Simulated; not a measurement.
In, 49 electrons, occupied as [Kr] 4d10 5s2 5p1 (the NIST ground configuration).

Method: scalar-relativistic Kohn-Sham, BP86, spin-unpolarised, spherical densities, finite nucleus; Fermi nuclear charge, rms radius 4.6156 fm; computed with a radial shooting solver on a logarithmic mesh with Libxc functionals.

Energy parts (Ry):
| part | energy |
|---|---|
| total | -11765.16750 |
| kinetic | 12262.20624 |
| electron-nucleus | -28444.28298 |
| Hartree | 4738.08828 |
| exchange-correlation | -321.17905 |

Orbitals (lengths in bohr, moments of r in powers of bohr; <r^-3> diverges for s and p1/2; r(90%) holds 90 % of the orbital's charge):
orbital  occ.  eigenvalue (Ry)  <r^-3>     <r^2>  r(90%)      <r>
1s          2        -2040.186       -  0.001194  0.0534  0.02971
2s          2        -305.4817       -   0.01947   0.199   0.1285
2p          6        -274.2017    4375   0.01536   0.183   0.1122
3s          2        -57.97495       -    0.1390   0.513   0.3486
3p          6        -47.73033   800.7    0.1399   0.522   0.3471
3d         10        -31.82029   109.9    0.1250   0.512   0.3244
4s          2         -8.80198       -    0.8138    1.23   0.8477
4p          6         -5.74875   140.2    0.9722    1.36   0.9216
4d         10         -1.37501   12.32     1.686    1.87    1.184
5s          2         -0.61623       -     7.815    3.92    2.607
5p          1         -0.19599   6.381     16.11    5.76    3.692

The highest occupied level is 5p at -2.667 eV. The electron density at the nucleus is 1.796e+05 e/bohr^3 (large components only). The density falls to 0.001 e/bohr^3 at r = 4.64 bohr. Summed over all electrons, <r^2> = 58.56 bohr^2, which gives a Langevin (diamagnetic) susceptibility term of -46.4 x 10^-6 cm^3/mol. For comparison, the ionisation energy in NIST's Atomic Spectra Database is 5.786 eV (measured). In exact Kohn-Sham theory the highest level is minus the ionisation energy, but local and semilocal functionals leave it too shallow, through self-interaction and a potential that decays too fast; potentials with the right tail come closer.

Beside tabulated values, note that spin-unpolarised runs miss the spin-polarisation part of the exchange energy of open shells.

The calculation behind this took 0.1 s on one thread (processor not recorded).
